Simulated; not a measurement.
Reactions of CH6BNSSi, SMILES `C[SiH]1SB1N`.

Calculated with an electronic-structure code (gas phase, PBE0-D4/def2-TZVP geometries, no zero-point term in ΔE). CCSD(T)/CBS is the MP2 limit (def2-TZVPP, def2-QZVPP) plus CCSD(T) − MP2 in def2-TZVPP, frozen cores. DFT in def2-TZVPP. For Ga outer-core shells are correlated without core-valence functions, which leaves a few kJ/mol of doubt a bond. Scalar relativity is left out up to krypton. Each species was taken in one conformer, which may not be the lowest.

| reaction | CCSD(T)/CBS(def2) (eV) |
| --- | --- |
| `C[SiH]1SB1N` + `O[SiH2]O[SiH](O)O` → `CO[SiH](O)O[SiH2]O` + `NB1[SiH2]S1` | ? |
| `C[SiH]1SB1N` + `C=C[SiH](N)Cl` → `C[SiH]1BS1` + `C=C[Si](N)(N)Cl` | 0.36 |
| `C[SiH]1SB1N` + `CCCCO` → `NB1[SiH2]S1` + `CCCCOC` | 0.87 |
| `C[SiH]1SB1N` + `C[NH][GaH2]` → `C[N](C)[GaH2]` + `NB1[SiH2]S1` | 0.73 |

Problem. Fill in the missing values. (Best estimate.)

Solution. Computed: `C[SiH]1SB1N` + `O[SiH2]O[SiH](O)O` → `CO[SiH](O)O[SiH2]O` + `NB1[SiH2]S1`: +1.04 eV.

Largest T1 diagnostic: 0.015, for `C[SiH]1BS1`.

Wall-clock times of runs on species here: PBE0-D4/def2-TZVP vibrational analysis (7 runs), 68 s to 3.7 min each. They ran on 2 to 4 threads of Arm Neoverse V1 or Arm Neoverse V2 (where recorded). Some shared hosts; development build.
